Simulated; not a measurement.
`BCCO` + `NBO` → `OBNCO` + `BC`  (substitution at a C–C bond)

Program: an electronic-structure code. Geometries: PBE0-D4/def2-TZVP. ΔE: electronic, gas phase. CBS: MP2 limit from def2 TZ/QZ plus the TZ coupled-cluster correction, frozen cores. This one scheme is used for every species. DFT in def2-TZVPP. B3LYP here is the variant with VWN-RPA as its local correlation; programs differ in this. One conformer a species, not always the lowest.

`BCCO`:

Z-matrix (Å, degrees):
```
C
C 1 1.515
B 1 1.550 2 117.8
H 1 1.099 2 111.5 3 -130.0
H 1 1.107 2 108.9 3 116.3
O 2 1.413 1 113.7 3 -169.3
H 2 1.092 1 109.9 3 -51.2
H 2 1.099 1 109.9 3 66.1
H 3 1.199 1 121.5 2 13.5
H 3 1.197 1 120.0 2 -169.4
H 6 0.961 2 108.3 1 -59.4
```

`NBO`:

Z-matrix (Å, degrees):
```
N
B 1 1.397
H 1 1.003 2 122.7
H 1 1.006 2 122.6 3 -180.0
O 2 1.371 1 118.7 3 -180.0
H 2 1.202 1 119.9 3 -0.0
H 5 0.957 2 112.5 1 -180.0
```

`OBNCO`:

```xyz
11

O     0.604   -1.321    2.067
B     0.731   -0.668    0.874
N    -0.238    0.204    0.345
C    -0.137    0.871   -0.920
O    -1.043    0.384   -1.879
H    -0.211   -1.141    2.540
H     1.737   -0.859    0.252
H    -1.116    0.367    0.818
H     0.900    0.778   -1.258
H    -0.377    1.933   -0.822
H    -0.851   -0.549   -2.017
```

`BC`:

Cartesian coordinates in Å:
```
B 0.654 -0.339 0.480
C -0.443 0.289 -0.414
H 1.048 -1.454 0.280
H 1.085 0.249 1.431
H -0.498 -0.105 -1.430
H -1.382 -0.022 0.079
H -0.463 1.381 -0.426
```

(1) Is it downhill or uphill in electronic energy at CCSD(T)/CBS, and by how much? (Estimate.)

(2) What do these levels give: PBE-D4, r2SCAN-D4, B3LYP-D4, B2PLYP, PBE, PBE0, B3LYP, SCS-MP2/def2-TZVPP, CCSD/def2-TZVPP, CCSD(T)/def2-TZVPP, MP2/def2-QZVPP, SCS-MP2/def2-QZVPP? (Best estimate.)

Largest T1 diagnostic among the species: 0.012.

## Answers

(1) The calculation gave: Uphill: ΔE = +2.3 kcal/mol.

(2) Computed: PBE-D4 1.3, r2SCAN-D4 1.6, B3LYP-D4 1.3, B2PLYP 1.6, PBE 1.4, PBE0 1.7, B3LYP 1.4, SCS-MP2/def2-TZVPP 1.9, CCSD/def2-TZVPP 1.9, CCSD(T)/def2-TZVPP 1.7, MP2/def2-QZVPP 2.4, SCS-MP2/def2-QZVPP 2.2 kcal/mol.

Wall-clock times of runs on species here (7 to 11 atoms): PBE-D4/def2-TZVPP single point (4 runs), 1.5 to 2.8 s each on 2 threads; B3LYP-D4/def2-TZVPP single point (4 runs), 2.4 to 4.4 s each on 2 threads; r2SCAN-D4/def2-TZVPP single point (4 runs), 1.9 to 4.6 s each on 2 threads; MP2/def2-QZVPP single point, 15 s on 2 threads; CCSD(T)/def2-TZVPP single point (4 runs), 7 to 72 s each on 2 threads, plus one NVIDIA H100 GPU for one of the runs; PBE0-D4/def2-TZVP vibrational analysis (3 runs), 38 to 74 s each on 2 threads. They ran on AMD EPYC 7R13 or Intel Xeon 6975P-C (where recorded). Some hosts and some GPUs were shared, and the program was a development build.
